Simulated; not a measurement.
The berkelium ion Bk15+, 82 electrons, occupied as [Hg] 5f2 (the NIST ground configuration). All-electron calculation, scalar-relativistic Kohn-Sham, BLYP, spin-polarised, spherical densities, finite nucleus; open shells are filled with parallel spins first (spin-orbit coupling, left out, can overturn this in heavy ions); Fermi nuclear charge, rms radius 5.82 fm (estimated from 0.836 A^(1/3) + 0.57 fm). Program: a radial shooting solver on a logarithmic mesh with Libxc functionals.

X-ray form factor f0, the Fourier transform of the density (f0(0) = 82):

| sin(theta)/lambda (1/angstrom) | f0 (electrons) |
|---|---|
| 0.05 | 81.650 |
| 0.1 | 80.620 |
| 0.15 | 78.970 |
| 0.2 | 76.790 |
| 0.25 | 74.194 |
| 0.3 | 71.302 |
| 0.4 | 65.097 |
| 0.5 | 58.958 |
| 0.6 | 53.362 |
| 0.8 | 44.343 |
| 1 | 37.748 |
| 1.25 | 31.509 |
| 1.5 | 26.497 |
| 2 | 19.175 |

Cost: the run behind this took 0.32 s (wall time) on one thread (processor not recorded).
